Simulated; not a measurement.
All-electron atom: Ts I in [Rn] 5f14 6d10 7s1 7p6 (a chosen configuration; the ground configuration is not known).

Method: scalar-relativistic Kohn-Sham, exchange-only r2SCAN, spin-unpolarised, spherical densities, finite nucleus; meta-GGA in the generalised Kohn-Sham scheme; Fermi nuclear charge, rms radius 6.13 fm (estimated from 0.836 A^(1/3) + 0.57 fm); computed with a radial shooting solver on a logarithmic mesh with Libxc functionals.

Energy parts (eV):
part                   energy
total             -1439134.75
kinetic            1989509.39
electron-nucleus  -3910771.61
Hartree             502104.04
exchange            -19976.58

Orbitals (lengths in bohr, moments of r in powers of bohr; <r^-3> diverges for s and p1/2; r(90%) holds 90 % of the orbital's charge):
\begin{tabular}{lrrrrrr}
orbital & occ. & eigenvalue (eV) & r(90%) & <r^-3> & <r^2> & <r> \\ \hline
1s & 2 & -217492.0 & 0.0173 & - & 0.0001192 & 0.008965 \\
2s & 2 & -45371.66 & 0.0601 & - & 0.001722 & 0.03773 \\
2p & 6 & -32887.14 & 0.0647 & 144600 & 0.001900 & 0.03920 \\
3s & 2 & -12328.66 & 0.147 & - & 0.01133 & 0.09918 \\
3p & 6 & -9013.686 & 0.166 & 38900 & 0.01422 & 0.1105 \\
3d & 10 & -7186.166 & 0.159 & 3162 & 0.01229 & 0.1026 \\
4s & 2 & -3625.679 & 0.302 & - & 0.05055 & 0.2115 \\
4p & 6 & -2553.952 & 0.347 & 11540 & 0.06613 & 0.2413 \\
4d & 10 & -1857.340 & 0.367 & 891.2 & 0.07165 & 0.2498 \\
4f & 14 & -1236.346 & 0.358 & 208.4 & 0.06411 & 0.2361 \\
5s & 2 & -995.3646 & 0.584 & - & 0.1931 & 0.4157 \\
5p & 6 & -637.3424 & 0.686 & 3372 & 0.2646 & 0.4858 \\
5d & 10 & -378.1515 & 0.780 & 235.6 & 0.3346 & 0.5439 \\
6s & 2 & -210.0264 & 1.16 & - & 0.7581 & 0.8252 \\
5f & 14 & -143.4144 & 0.931 & 43.12 & 0.4510 & 0.6252 \\
6p & 6 & -106.7049 & 1.45 & 761.8 & 1.176 & 1.027 \\
6d & 10 & -32.9883 & 1.96 & 37.86 & 2.044 & 1.342 \\
7s & 1 & -25.6110 & 2.70 & - & 3.956 & 1.877 \\
7p & 6 & -6.3129 & 4.14 & 83.65 & 8.923 & 2.798 \\
\end{tabular}

The highest occupied level is 7p at -6.313 eV. Summed over all electrons, <r^2> = 100.5 bohr^2, which gives a Langevin (diamagnetic) susceptibility term of -79.6 x 10^-6 cm^3/mol.

The calculation behind this took 0.18 s (wall time) on one thread (processor not recorded).
